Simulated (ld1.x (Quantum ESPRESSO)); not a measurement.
## Pd: excitation energies, all-electron against ultrasoft

ld1.x (Quantum ESPRESSO) 7.5 input, shortened:

```
&input
   title='Pd', zed=46., rel=2, dft='PZ', iswitch=3,
   config='[Kr] 4d9 4f-2 5s0 5p0', rel_dist='average'
 /
 &inputp
   pseudotype=3, tm=.true., lloc=-1, rcloc=1.90,
   nlcc=.false.,
   which_augfun='PSQ', rmatch_augfun=1.40
 /
8
4S  1  0   2.00   0.00  1.25  1.45  0.0
5S  2  0   0.00   0.00  1.25  1.45  0.0
4P  2  1   6.00   0.00  1.70  1.85  0.0
5P  3  1   0.00   0.00  1.70  1.85  0.0
4D  3  2   9.00   0.00  1.60  2.00  0.0
4D  3  2   0.00  -0.55  1.60  2.00  0.0
4F  4  3  -2.00   0.05  2.00  2.40  0.0
4F  4  3  -2.00   2.50  2.00  2.40  0.0
 &test
   configts(1)='4s2 4p6 4d9 5s0 5p0'
 /
```

Open shells are filled in proportion to 2j + 1 (rel_dist='average').

Energies are relative to the spin-unpolarised reference configuration 4s2 4p6 4d9 5s0 5p0; without spin polarisation the order of configurations can differ from experiment. Not all tests gave a result: test run stopped at test 4 of 7 (negative rho). The frozen-core shift is the all-electron ΔE with the core orbitals held at their reference shape minus the fully relaxed ΔE.

```json
{"valence configuration": "4s2 4p6 4d10 5s0 5p0", "charge": "0", "ΔE all-electron (eV)": "-9.393", "error AE − PS (meV)": "-1.1", "frozen-core shift (meV)": "0.0"}
{"valence configuration": "4s2 4p6 4d8 5s0 5p0", "charge": "+2", "ΔE all-electron (eV)": "21.082", "error AE − PS (meV)": "+0.5", "frozen-core shift (meV)": "+0.1"}
{"valence configuration": "4s2 4p6 4d7 5s0 5p0", "charge": "+3", "ΔE all-electron (eV)": "55.674", "error AE − PS (meV)": "+13", "frozen-core shift (meV)": "+1.2"}
```

Levels in the configuration 4s2 4p6 4d10 5s0 5p0:

```csv
level,all-electron (eV),pseudo (eV)
4s j=1/2,-85.392,-85.467
4p j=1/2,-54.438,-54.455
4p j=3/2,-49.941,-49.954
4d j=3/2,-4.583,-4.581
4d j=5/2,-4.144,-4.142
```

The calculation behind this took 3.4 s of wall time on one thread (processor not recorded).
